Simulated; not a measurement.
`C=C([SiH3])BN` at its PBE0-D4/def2-TZVP geometry, where that method's forces vanish. Total charge 0; spin multiplicity 1.

```xyz
13

C    -1.5888   -1.0132    0.3685
C    -0.4680   -0.3208    0.1243
Si    1.0164   -0.5983    1.2173
B    -0.4675    0.6854   -1.0683
N     0.6356    1.4766   -1.3763
H    -1.6795   -1.7315    1.1812
H    -2.4759   -0.8832   -0.2496
H     2.1737   -1.1055    0.4262
H     0.7002   -1.5779    2.2911
H     1.4620    0.6793    1.8446
H    -1.4471    0.7960   -1.7548
H     1.5010    1.4659   -0.8617
H     0.6378    2.1272   -2.1424
```

Task: What forces (eV/Å) does ωB97M-V/def2-TZVPP give on these atoms? (An estimate is asked.)

Result: Computed: 
```
C1   0.003  0.014 -0.020
C2  -0.042 -0.119  0.121
Si3  0.130 -0.026  0.094
B4  -0.201  0.016 -0.129
N5   0.101  0.069 -0.024
H6   0.017  0.058 -0.058
H7   0.075 -0.008  0.050
H8  -0.131  0.057  0.083
H9   0.025  0.108 -0.123
H10 -0.053 -0.137 -0.073
H11  0.101 -0.008  0.067
H12 -0.027  0.002 -0.016
H13  0.002 -0.025  0.030
```

Wall-clock times of runs on this molecule (13 atoms): PBE0-D4/def2-TZVPP single point, 3.3 s; B97M-V/def2-TZVPP single point, 10 s; PBE0-D4/def2-TZVP relaxation, 30 s; PBE0-D4/def2-TZVP vibrational analysis, 3.3 min. They ran on 4 threads of Arm Neoverse V1. The hosts were shared, and the program was a development build.
